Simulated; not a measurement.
Reactions of `[OH][Al]([SiH3])[Br]`.

Isolated molecules relaxed with PBE0-D4/def2-TZVP; ΔE leaves out vibrations. CCSD(T)/CBS adds triple-zeta CCSD(T) − MP2 to the extrapolated MP2 energy (def2 sets, frozen cores). This one scheme is used for every species. DFT in def2-TZVPP. For Br outer-core shells are correlated without core-valence functions, which leaves a few kJ/mol of doubt a bond. Scalar relativity is left out up to krypton. Each species was taken in one conformer, which may not be the lowest.

| reaction | HF/CBS(def2) (eV) | ωB97M-V (eV) | MP2/CBS(def2) (eV) |
| --- | --- | --- | --- |
| `[OH][Al]([SiH3])[Br]` + HBr → `[OH][Al]([Br])[Br]` + SiH₄ | -1.70 | -1.53 | -1.63 |
| `[OH][Al]([SiH3])[Br]` + NH₃ → `[NH2][Al]([OH])[SiH3]` + HBr | 0.89 | 0.82 | 0.87 |
| `[OH][Al]([SiH3])[Br]` + H₂O → `[OH][Al]([OH])[Br]` + SiH₄ | -1.46 | -1.30 | -1.32 |
| `[OH][Al]([SiH3])[Br]` → `[SiH3][O][AlH][Br]` | -1.32 | -1.02 | -1.07 |
| `[OH][Al]([SiH3])[Br]` + H–F → `[OH][Al]([F])[SiH3]` + HBr | -0.27 | -0.22 | -0.13 |
| `[OH][Al]([SiH3])[Br]` + `C=N` → `C=[N][Al]([OH])[SiH3]` + HBr | 1.08 | 1.01 | 1.05 |
| `[OH][Al]([SiH3])[Br]` + CH₃SH → `C[S][Al]([OH])[SiH3]` + HBr | 0.83 | 0.65 | 0.65 |
| `[OH][Al]([SiH3])[Br]` + H–F → `[OH][Al]([F])[Br]` + SiH₄ | -1.99 | -1.75 | -1.77 |
| `[OH][Al]([SiH3])[Br]` + H₂ → `[SiH3][AlH][Br]` + H₂O | 1.19 | 1.32 | 1.39 |
| `[OH][Al]([SiH3])[Br]` + HCl → `[OH][Al]([SiH3])[Cl]` + HBr | 0.00 | 0.00 | 0.03 |

Problem. Give the CCSD(T)/CBS values in the same order. (Estimate.)

Solution. The calculation gave: -1.51, 0.84, -1.23, -0.99, -0.18, 1.04, 0.63, -1.69, 1.30, 0.02 eV.

Largest T1 diagnostic: 0.014, for `C=[N][Al]([OH])[SiH3]`.

Wall times of runs on species here (2 to 12 atoms): PBE0-D4/def2-TZVPP single point (20 runs), 0.05 to 4.1 s each; PBE0-D4/def2-TZVP vibrational analysis (18 runs), 0.15 s to 2.8 min each. They ran on 2 to 4 threads of various AMD EPYC, Arm Neoverse and Intel Xeon processors (where recorded). Some hosts were shared, and the program was a development build.
